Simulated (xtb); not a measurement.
Cl3Te (SMILES Cl[Te](Cl)Cl), doublet, at a GFN2-xTB geometry (the spin is typed, not shown lowest), atoms displaced at random by about 0.06 Å a coordinate; xtb with GFN2-xTB.

A correct input:

xtb was given this input:
```
$ xtb mol.xyz --gfn 2 --chrg 0 --uhf 1 --ohess --json

# file mol.xyz
4

Te     0.22961639     0.03656336     0.39230645
Cl     2.23747982    -0.01547093    -1.26366541
Cl    -1.75679448    -0.81408134     1.42578584
Cl    -1.18224970     0.64408152    -1.36811403
```

It converges to -16.79770 Eh.

Edit:
```diff
-$ xtb mol.xyz --gfn 2 --chrg 0 --uhf 1 --ohess --json
+$ xtb mol.xyz --gfn 3 --chrg 0 --uhf 1 --ohess --json
```

**Question.** What happens when this is run?

**Answer.** --gfn 3 names no method. The program accepts it and gives the same energy as the correct input, -16.79770 Eh, so here the slip does no harm.

Edit:
```diff
-$ xtb mol.xyz --gfn 2 --chrg 0 --uhf 1 --ohess --json
+$ xtb mol.xyz --gfn 2 --chrg 0 --uhf 1 --ohess --iterations 3 --json
```

**Question.** Predict the outcome of the edited job.

**Answer.** --iterations 3 is too few SCF cycles. The run doesn't converge: `-1- scf: Self consistent charge iterator did not converge`.

Edit:
```diff
-$ xtb mol.xyz --gfn 2 --chrg 0 --uhf 1 --ohess --json
+$ xtb mol.xyz --gfn 2 --chrg 0 --uhf 1 --ohess --charge=0 --json
```

**Question.** Predict the outcome of the edited job.

**Answer.** An option is misspelt. The program ignores the option; the run is otherwise unchanged.
